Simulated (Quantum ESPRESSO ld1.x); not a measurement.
Problem. The francium ion Fr69+, 18 electrons, occupied as [Ar]. All-electron calculation, non-relativistic Kohn-Sham, LDA (Slater exchange, VWN5 correlation), spin-unpolarised, spherical densities, point nucleus; relativity is left out, which matters for an element this heavy. Program: ld1.x of Quantum ESPRESSO 7.5. Some entries of the table are withheld. Estimate them.

orbital,occ.,eigenvalue (hartree),<1/r> (bohr^-1),<r^2> (bohr^2)
1s,2,-3489.4186,86.41,(1)
2s,2,(2),20.64,0.006104
2p,6,(3),20.64,0.004481
3s,2,(4),8.688,0.03292
3p,6,-302.7713,8.650,0.02959

Solution. 
(1) 1s <r^2> (bohr^2): 0.0004042
(2) 2s eigenvalue (hartree): -761.1167
(3) 2p eigenvalue (hartree): -743.9582
(4) 3s eigenvalue (hartree): -309.5655

The calculation behind this needed 1.2 s on one thread (processor not recorded).
